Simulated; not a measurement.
Neutral fermium inside a hard spherical wall (all orbitals vanish at R), configuration held at [Rn] 5f12 7s2 and not refilled when levels cross. Calculated with a radial shooting solver on a logarithmic mesh with Libxc functionals: scalar-relativistic Kohn-Sham, LDA (Slater exchange, VWN5 correlation), spin-unpolarised, spherical densities, finite nucleus; Fermi nuclear charge, rms radius 5.89 fm (estimated from 0.836 A^(1/3) + 0.57 fm). Eigenvalues in eV, with the zero of energy where the potential of the charges vanishes at infinity; a dash marks a level that is unbound or too diffuse for the functional's potential to be trusted. A positive occupied level is held by the wall or, in an anion where self-interaction has pushed it up, behind a barrier. The pressure on the wall is -dE/dV.

R (bohr) = free: E (hartree) -34676.1726; kinetic (hartree) 42350.849; e(6s) -60.093; e(6p) -25.166; e(5f) -5.175; e(7s) -4.244; e(7p, empty) -0.891; e(6d, empty) -0.684; pressure (GPa) 0
R (bohr) = 20: E (hartree) -34676.1726; kinetic (hartree) 42350.849; e(6s) -60.093; e(6p) -25.166; e(5f) -5.175; e(7s) -4.244; e(7p, empty) -0.890; e(6d, empty) -0.683; pressure (GPa) < 0.0001
R (bohr) = 5: E (hartree) -34675.9407; kinetic (hartree) 42352.059; e(6s) -56.702; e(6p) -21.938; e(5f) -1.794; e(7s) 0.638; e(7p, empty) 8.925; e(6d, empty) 3.687; pressure (GPa) 23.8
R (bohr) = 3: E (hartree) -34672.8584; kinetic (hartree) 42365.664; e(6s) -42.671; e(6p) -8.100; e(5f) 13.602; e(7s) 37.005; e(7p, empty) 62.857; e(6d, empty) 25.081; pressure (GPa) 1460
R (bohr) = 2.5: E (hartree) -34667.9133; kinetic (hartree) 42385.863; e(6s) -29.073; e(6p) 7.620; e(5f) 29.096; e(7s) 80.244; e(7p, empty) 118.72; e(6d, empty) 48.312; pressure (GPa) 6090
R (bohr) = 2: E (hartree) -34652.0688; kinetic (hartree) 42445.237; e(6s) 3.886; e(6p) 49.445; e(5f) 63.404; e(7s) 189.21; e(7p, empty) 250.09; e(6d, empty) 107.20; pressure (GPa) 32900
R (bohr) = 1.5: E (hartree) -34587.2971; kinetic (hartree) 42670.050; e(6s) 117.19; e(6p) 195.71; e(5f) 155.45; e(7s) 516.84; e(7p, empty) 623.47; e(6d, empty) 293.94; pressure (GPa) 272000

Run times: 7 timed runs behind this took 0.22 to 0.29 s of wall time each (median 0.24 s), on one thread (processor not recorded).
